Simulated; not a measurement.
S, charge -1, doublet (a gas-phase anion).

Input for the program:
Input:
```yaml
crystal:
  periodic: [false, false, false]
  atoms:
    - {symbol: S, position_ang: [0.00000000, 0.00000000, 0.00000000]}
basis:
  gaussian:
    orbitals: 6-311G__.json
total_charge: -1
magnetization: {spin_polarized: true, initial_magnetization: 1}
correlation: {method: mp2}
```
The basis file holds 6-311G** in the JSON format of the Basis Set Exchange, with Cartesian d functions (six per shell). The five core orbitals are not correlated.

Question: What does this run give for the total energy, number of basis functions, MP2 correlation energy, SCF-reference <S^2>?

Answer: 
| Quantity | Value |
|---|---|
| total energy | -397.6343 Eh |
| number of basis functions | 27 |
| MP2 correlation energy | -0.1024 Eh |
| SCF-reference <S^2> | 0.755 |

6-311G** has no diffuse functions, which anions need for a good description of their outer electrons.
